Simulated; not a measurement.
```yaml
crystal:
  periodic: [false, false, false]
  atoms:
    - {symbol: Sc, position_ang: [-0.000151, -0.000090, 0.001510]}
    - {symbol: Br, position_ang: [2.413052, -0.025200, 0.011570]}
    - {symbol: D, position_ang: [-1.184258, 2.102788, -0.016425]}
    - {symbol: Br, position_ang: [-1.228644, -2.077508, 0.003345]}
basis:
  gaussian: {orbitals: 6-31G}
hamiltonian: {xc: {name: CAM-B3LYP}, dispersion: d4}
scf: {lower_state_search: off}
```

```sh
$ dft run in.yaml --threads 4 --pin off --events-out ev --progress --plain --max-ram 3916MiB
```

It prints (some lines left out):

```
Error: YAML parse error: error: line 6 column 16: `D` is not an element symbol (H … Og, case-exact)
 --> <input>:6:16
  |
4 |     - {symbol: Sc, position_ang: [-0.000151, -0.000090, 0.001510]}
5 |     - {symbol: Br, position_ang: [2.413052, -0.025200, 0.011570]}
6 |     - {symbol: D, position_ang: [-1.184258, 2.102788, -0.016425]}
  |                ^ `D` is not an element symbol (H … Og, case-exact)
7 |     - {symbol: Br, position_ang: [-1.228644, -2.077508, 0.003345]}
8 | basis:
  |
```

In this input an element symbol is wrong. The program refused the input.

Time and hardware: the calculation behind this (4 atoms in its input) lasted 0.05 s of wall time on 4 threads of AMD EPYC 7R43. The host was shared, so the time is rough. The program was a development build.
